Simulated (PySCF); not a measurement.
Identify the unknown among the candidates.

All candidates are C2H12Si3.

* XPS: Si2p3/2 106.6 (×2), Si2p3/2 106.6, C1s 290.0, C1s 290.4, Si1s 1846.3, Si1s 1846.3 (×2) eV [ΔSCF SCAN, pcX-2 on the ionised atom, pcseg-1 elsewhere, spin-free X2C, 2p3/2 from a spin–orbit splitting computed afterwards within the 2p shell]
* 1H NMR: chemical shifts (computed TMS as zero) by class: 3.95 (6 H), 3.94 (3 H), 0.89 (2 H), 0.14 (1 H) ppm [GIAO CAM-B3LYP/pcSseg-2]
* 13C NMR: chemical shifts (computed TMS as zero) by class: 8.7 (1 C), -1.4 (1 C) ppm [GIAO CAM-B3LYP/pcSseg-2]
* Rotational structure: rotational constants A, B, C: 2.966, 1.338, 0.982 GHz [PBE0-D3(BJ)/def2-SVP]
* UV, first state: lowest singlet excitation: 7.16 eV (173 nm, f = 0.005) [TDDFT CAM-B3LYP/def2-SVPD]
* NMR, other nuclei: isotropic shieldings of nuclei other than C and H, by class: 389 (2 Si), 395 (1 Si) ppm [GIAO CAM-B3LYP/pcSseg-2]
* Dipole: 0.48 D [CAM-B3LYP/def2-SVPD]
* Triplet: lowest triplet excitation (Tamm–Dancoff): 6.83 eV [TDA CAM-B3LYP/def2-SVPD]

The electronic properties come from PySCF, for the isolated species, density fitting. Levels stand in brackets. The structure is a single PBE0-D3(BJ)/def2-SVP conformer in the gas phase; no vibrational or solvent corrections. NMR values are class means; diastereotopic atoms form classes of their own.

Question: Which candidate is it?
A. `C[SiH2]C([SiH3])[SiH3]`
B. `[SiH3]CC([SiH3])[SiH3]`
C. `C[Si](C)([SiH3])[SiH3]`

Answer: B. It is `[SiH3]CC([SiH3])[SiH3]`. Numbering: `[SiH3:1][CH2:2][CH:3]([SiH3:4])[SiH3:5]`. Its formula, C2H12Si3, gives 0 degrees of unsaturation, so no ring and no π bond. 2 carbons fall into 2 classes; from least to most shielded: sp3 carbon bound to silicon [C2] (8.7 ppm), sp3 carbon bound to silicon [C3] (-1.4 ppm). Hydrogen classes from least to most shielded: 6 H on 2 SiH3 silicons, Si4/Si5 (3.95 ppm, a mean of values up to 0.6 ppm apart in this geometry), 3 H on an SiH3 silicon, Si1 (3.94 ppm), 2 H on an sp3 carbon bound to silicon, C2 (0.89 ppm), 1 H on an sp3 carbon bound to silicon, C3 (0.14 ppm). The other shieldings belong to: 389 ppm, SiH3 silicon [Si4/Si5]; 395 ppm, SiH3 silicon [Si1]. The core levels belong to: Si2p3/2 106.6 eV, SiH3 silicon [Si4/Si5]; Si2p3/2 106.6 eV, SiH3 silicon [Si1]; C1s 290.0 eV, sp3 carbon bound to silicon [C3]; C1s 290.4 eV, sp3 carbon bound to silicon [C2]; Si1s 1846.3 eV, SiH3 silicon [Si1]; Si1s 1846.3 eV, SiH3 silicon [Si4/Si5]. One atom of each topological class was ionised and stands for its class. The optimised geometry has point group C1 and is an asymmetric top.

The others, at the same levels:
- `C[Si](C)([SiH3])[SiH3]` fails: its computed core binding energies are Si2p3/2 105.8, Si2p3/2 106.1 (×2), C1s 290.1 (×2), Si1s 1845.5, Si1s 1845.8 (×2) eV, rotational constant A is 2.185 GHz (against 2.966 GHz) and smallest rotational constant is 1.319 GHz (against 0.982 GHz).
- `C[SiH2]C([SiH3])[SiH3]` fails: its computed core binding energies are Si2p3/2 106.4, Si2p3/2 106.7 (×2), C1s 289.6, C1s 290.2, Si1s 1846.2, Si1s 1846.4 (×2) eV, rotational constant A is 2.694 GHz (against 2.966 GHz) and smallest rotational constant is 1.088 GHz (against 0.982 GHz).

Each candidate is one conformer, not necessarily the lowest. The conformers computed, where there is a choice (atom-mapped SMILES and torsion angles):
- `[SiH3:1][CH2:2][CH:3]([SiH3:4])[SiH3:5]`: Si1–C2–C3–Si4 68°
- `[CH3:1][SiH2:2][CH:3]([SiH3:4])[SiH3:5]`: C1–Si2–C3–Si4 -65°

Time and hardware: 8 timed runs behind this (inputs of 17 atoms) took 42 s to 2.2 min of wall time each (median 56 s), on one thread of Arm Neoverse V1 or Arm Neoverse V2. For example: PBE0-D3(BJ)/def2-SVP geometry optimisation (3 runs), 42 to 77 s each; CAM-B3LYP/pcSseg-2 NMR shielding, 1.8 min; TDDFT CAM-B3LYP/def2-SVPD, 2.2 min. Each time covers all that its run computed. The hosts were shared, so the times are rough.
